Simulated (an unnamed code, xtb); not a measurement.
CAgFO: which of two structures lies lower

Structure a: a singlet given by its coordinates. Structure b: `O=[C](F)[Ag]`, a singlet. Both are isolated molecules in the gas phase, relaxed with r2SCAN-D4/def2-SVP.

a (Å):

```yaml
atoms:
  - { symbol: C, position_ang: [0.0000, 0.0000, -1.1576] }
  - { symbol: Ag, position_ang: [0.0000, 0.0000, 0.7662] }
  - { symbol: F, position_ang: [0.0000, 0.0000, 2.6855] }
  - { symbol: O, position_ang: [0.0000, 0.0000, -2.2941] }
```

Close contacts (Å): C1–Ag2 1.92, C1–O4 1.14, Ag2–F3 1.92.

b (Å):

```yaml
atoms:
  - { symbol: C, position_ang: [-1.6941, -2.3009, 0.5448] }
  - { symbol: Ag, position_ang: [-3.0581, -0.8101, 0.1343] }
  - { symbol: F, position_ang: [-0.4855, -1.7686, 0.9008] }
  - { symbol: O, position_ang: [-1.8352, -3.4764, 0.5079] }
```

Quicker runs give these differences E(b) − E(a): GFN2-xTB +12.7 kcal/mol; HF/STO-3G +55.7 kcal/mol (at GFN2-xTB geometries); r2SCAN-D4/def2-SVP//GFN2-xTB +18.6 kcal/mol.

**Question.** Estimate E(b) − E(a) at the level CCSD(T)/def2-TZVPP.

**Answer.** Calculated at CCSD(T)/def2-TZVPP: E(b) − E(a) = +22.0 kcal/mol, so structure a lies lower.

The same difference at several levels:

```csv
level,geometry,E(b) − E(a) (kcal/mol),departure from the last row (kcal/mol),"job, with rough time for the two"
GFN2-xTB,GFN2-xTB,+12.7,−9.4,optimisation
HF/STO-3G,GFN2-xTB,+55.7,+33.7,"single point, 6.1 s"
r2SCAN-D4/def2-SVP//GFN2-xTB,GFN2-xTB,+18.6,−3.4,"single point, 9.9 s"
r2SCAN-D4/def2-SVP,r2SCAN-D4/def2-SVP,+16.5,−5.5,"optimisation, 91 s"
HF/def2-TZVPP,r2SCAN-D4/def2-SVP,+14.7,−7.4,part of the CCSD(T) run
MP2/def2-TZVPP,r2SCAN-D4/def2-SVP,+27.9,+5.8,part of the CCSD(T) run
CCSD(T)/def2-TZVPP,r2SCAN-D4/def2-SVP,+22.0,,"single point, 6.4 min"
```

The levels shown agree on the order. The largest departure from CCSD(T)/def2-TZVPP is that of HF/STO-3G, 33.7 kcal/mol.

With harmonic frequencies from r2SCAN-D4/def2-SVP (ideal gas, rigid rotor, one conformer each, 298.15 K, 1 atm): the zero-point term adds +0.5 kcal/mol; ΔH is +22.1 and ΔG +21.4 kcal/mol.

The T1 diagnostic of structure b is large, so the coupled-cluster value is less sure. The correlated steps freeze 3 core orbitals; the last core shell of Ag is correlated, in a basis made for valence electrons. Atoms past krypton carry core potentials in the def2 sets, other sets are all-electron and non-relativistic, and no spin–orbit term is included. Codes used: unnamed code, xtb 6.7.1; the last row on 1 thread of AMD EPYC (Zen 3) on a shared host.

Wall times with 4 atoms in the input: unnamed code (10 runs), 2.6 s to 5.2 min each. They ran on one thread of AMD EPYC (Zen 3). The times give a sense of scale. The machines were shared, and the unnamed code was a development build.
